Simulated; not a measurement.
Harmonic frequencies (cm⁻¹) at PBE0-D4/def2-TZVP from the program: 164, 184, 348, 430, 630, 754, 858, 886, 930, 2156, 2246, 2264.

Problem. Which molecule is it?
A. `F[SiH2][TeH]`
B. `NC1=C[Te]1`
C. `B1N=C[Se]1`
D. `FBBCl`

Solution. A.

Wall times of runs on species here: PBE0-D4/def2-TZVP vibrational analysis (4 runs), 21 to 61 s each. They ran on 2 threads of various AMD EPYC, Arm Neoverse and Intel Xeon processors. Shared hosts; development build.
